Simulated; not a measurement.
Kinetic energies: the exact non-interacting value of the Kohn-Sham orbitals and orbital-free approximations, in hartree. Species: Lu+ [Xe] 4f14 6s2; Am2+ [Rn] 5f7; Kr [Kr]. All-electron calculation, non-relativistic Kohn-Sham, exchange-only B88, spin-polarised, spherical densities, point nucleus. Program: a radial shooting solver on a logarithmic mesh with Libxc functionals. Every spin shell is full or empty, so the densities are truly spherical. Functionals are evaluated on that one density, not self-consistently.

| functional | Lu+ | Am2+ | Kr |
|---|---|---|---|
| exact | 13852.4 | 27695.6 | 2752.10 |
| Thomas-Fermi | 13179 | 26490 | 2590.4 |
| von Weizsacker | 5111.7 | 9252.6 | 1275.2 |
| TF + vW | 18290 | 35743 | 3865.7 |
| TF + vW/9 | 13747 | 27518 | 2732.1 |
| TF + vW/5 | 14201 | 28341 | 2845.5 |
| LC94 | 13846 | 27707 | 2753.1 |
| APBEK | 13850 | 27712 | 2755.2 |
| revAPBEK | 13871 | 27747 | 2761.1 |
| Thakkar | 13741 | 27471 | 2738.8 |
| LKT | 16153 | 31831 | 3351.2 |
| PG1 | 15646 | 30914 | 3225.3 |
| DePristo-Kress | 13817 | 27643 | 2750.0 |

Cost: 3 timed runs behind this needed 0.27 to 0.49 s of wall time each, on one thread (processor not recorded).
